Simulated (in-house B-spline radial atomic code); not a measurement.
Response of the rutherfordium ion Rf⁴⁺ as one setting changes: the share of exact exchange in a PBE hybrid. A dash marks a strongly mixed or unbound state. Computed with an all-electron radial atomic-structure program (B-spline basis): linear response of the closed shell [Rn] 5f14 with the functional's adiabatic kernel; scalar-relativistic (spin-free one-electron X2C), finite nucleus, no spin-orbit coupling, no double excitations, S, P, D and F terms only; shells from n = 4 respond. Only terms of natural parity with L up to 3 were computed.

Spin-orbit coupling is strong here, so these LS terms don't match observed levels.

```csv
share of exact exchange in a PBE hybrid,lowest 1P (eV),"lowest 3P, Tamm-Dancoff (eV)",minus highest occupied level (eV),α (bohr³)
0,5f → 6d 21.815,5f → 6d 19.420,55.94,4.503
0.1,5f → 6d 22.018,5f → 6d 19.572,57.08,4.483
0.2,5f → 6d 22.217,5f → 6d 19.723,58.23,4.465
0.3,5f → 6d 22.412,5f → 6d 19.872,59.38,4.446
0.4,5f → 6d 22.604,5f → 6d 20.018,60.54,4.429
0.5,5f → 6d 22.792,5f → 6d 20.164,61.71,4.412
0.6,?,?,?,?
0.7,5f → 6d 23.157,5f → 6d 20.449,64.06,4.379
0.8,?,?,?,?
0.9,5f → 6d 23.509,5f → 6d 20.728,66.43,4.348
1,5f → 6d 23.680,5f → 6d 20.865,67.63,4.334
```

What belongs in the row for 0.8?

lowest 1P (eV): 5f → 6d 23.335; lowest 3P, Tamm-Dancoff (eV): 5f → 6d 20.589; minus highest occupied level (eV): 65.24; α (bohr³): 4.364.

What belongs in the row for 0.6?

lowest 1P (eV): 5f → 6d 22.976; lowest 3P, Tamm-Dancoff (eV): 5f → 6d 20.307; minus highest occupied level (eV): 62.88; α (bohr³): 4.395.

Timing: 5 timed runs behind this took 12 to 15 s of wall time each (median 15 s), on one thread of Arm Neoverse N1. The hosts were shared with other jobs, which can slow a run.
